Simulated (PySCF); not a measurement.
Intended: CH$_{3}$Te, doublet, at a GFN2-xTB geometry (all electrons, no relativity), HF/3-21G (PySCF).

Input for PySCF:
```python
from pyscf import gto, scf

mol = gto.M(
    atom='''
Cc    -1.82151326   -0.03155700   -0.00175844
Te    0.33619276    0.00582441    0.00032455
H    -2.17033767   -0.80747138   -0.66869850
H    -2.18194684   -0.23023642    0.99781385
H    -2.20065958    0.92418062   -0.33544138
''',
    basis='3-21g',
    charge=0,
    spin=1,
    verbose=4,
)

mf = scf.UHF(mol)
mf.kernel()
mf.analyze()
```

Output, abridged:

```
Traceback (most recent call last):
  File "input.py", line 3, in <module>
  File "site-packages/pyscf/gto/mole.py", line 119, in M
  File "site-packages/pyscf/gto/mole.py", line 2558, in build
  File "site-packages/pyscf/gto/mole.py", line 394, in format_atom
  File "site-packages/pyscf/gto/mole.py", line 394, in <listcomp>
  File "site-packages/pyscf/gto/mole.py", line 373, in str2atm
  File "site-packages/pyscf/data/elements.py", line 1218, in _atom_symbol
RuntimeError: Unsupported atom symbol CC
```

What went wrong, and how is it mended?

The element symbol of atom 1 was typed as Cc. The program stops before any SCF cycle: `RuntimeError: Unsupported atom symbol CC`. Mend: type C.
```diff
     atom='''
-Cc    -1.82151326   -0.03155700   -0.00175844
-Te    0.33619276    0.00582441    0.00032455
-H    -2.17033767   -0.80747138   -0.66869850
-H    -2.18194684   -0.23023642    0.99781385
-H    -2.20065958    0.92418062   -0.33544138
+C    -1.821513   -0.031557   -0.001758
+Te    0.336193    0.005824    0.000325
+H    -2.170338   -0.807471   -0.668698
+H    -2.181947   -0.230236    0.997814
+H    -2.200660    0.924181   -0.335441
 ''',
```
The mended run converges to -6622.09605 Eh.
